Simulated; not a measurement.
A geometry optimisation was started from the structure below. C5H10, drawn as [CH]CC(C)C.

```xyz
15

C      1.9326    -0.7398     0.4265
C     -1.1014    -1.1041     0.1050
C     -0.4302     1.2916     0.5520
C     -0.3316     0.1128    -0.4260
C      1.1315    -0.2382    -0.7706
H      2.1271     0.0821     1.1466
H     -0.6879    -1.4418     1.0792
H     -1.0415    -1.9423    -0.6216
H     -2.1724    -0.8448     0.2459
H     -1.4902     1.6066     0.6586
H     -0.0464     1.0120     1.5558
H      0.1506     2.1581     0.1703
H     -0.8228     0.4287    -1.3731
H      1.6419     0.6505    -1.2006
H      1.1407    -1.0316    -1.5480
```
Charge 0, spin multiplicity 1.

Method: PBE0-D3(BJ)/def2-TZVP, restricted.

After 31 energy evaluations the energy has fallen by 87.5 kcal/mol and it rearranges, SMILES C=CC(C)C. Against the intended bonding: No longer counted as bonds: C5–H14 (1.11 → 2.10 Å). Newly counted as bonds: C1–H14 (2.16 → 1.08 Å). The end point (C1): minimum.

Final geometry:
Bond lengths (Å): C1–C5 1.326, C1–H6 1.084, C1–H14 1.084, C2–C4 1.528, C2–H7 1.093, C2–H8 1.093, C2–H9 1.093, C3–C4 1.518, C3–H10 1.092, C3–H11 1.094, C3–H12 1.092, C4–C5 1.499, C4–H13 1.100, C5–H15 1.089; angles (°): C5–C1–H6 122.2, C5–C1–H14 121.1, H6–C1–H14 116.7, C4–C2–H7 110.4, C4–C2–H8 111.4, C4–C2–H9 110.9, H7–C2–H8 107.8, H7–C2–H9 108.1, H8–C2–H9 108.0, C4–C3–H10 110.4, C4–C3–H11 110.9, C4–C3–H12 111.7, H10–C3–H11 107.7, H10–C3–H12 108.0, H11–C3–H12 108.0, C2–C4–C3 111.1, C2–C4–C5 109.8, C2–C4–H13 107.1, C3–C4–C5 113.9, C3–C4–H13 108.0, C5–C4–H13 106.6, C1–C5–C4 126.9, C1–C5–H15 118.5, C4–C5–H15 114.6.

Another start of this set ends 2.61 kcal/mol lower at this level (C=C(C)CC; C1). Bonds are judged by distance (1.2 times the sum of covalent radii, 1.32 for bridging hydrogen, 1.5 where pieces are held stiffly; atoms across a flat four-ring of two O, N, S or halogen bridges, and doubly bridged s-block atoms, are not joined).
